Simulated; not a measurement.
Question: Method: non-relativistic Kohn-Sham, LDA (Slater exchange, Perdew-Wang correlation), spin-polarised, spherical densities, point nucleus; open shells are filled with parallel spins first (spin-orbit coupling, left out, can overturn this in heavy ions); computed with a radial shooting solver on a logarithmic mesh with Libxc functionals. Response by self-consistent Sternheimer equations with the Hartree and adiabatic LDA kernel. For heavy and open-shell atoms this level of theory can miss by tens of per cent. Rank Eu, Mg, At2+, Lr, Md3+, Db+, Sg2+ (NIST ground configurations) by static dipole polarisability, largest first.

Answer: Eu 206.7, Lr 191.7, Db+ 72.24, Mg 71.39, Sg2+ 36.25, At2+ 17.97, Md3+ 6.483 bohr^3.

Cost: 7 timed runs behind this needed 0.39 to 6.4 s of wall time each (median 2.8 s), on one thread (processor not recorded).
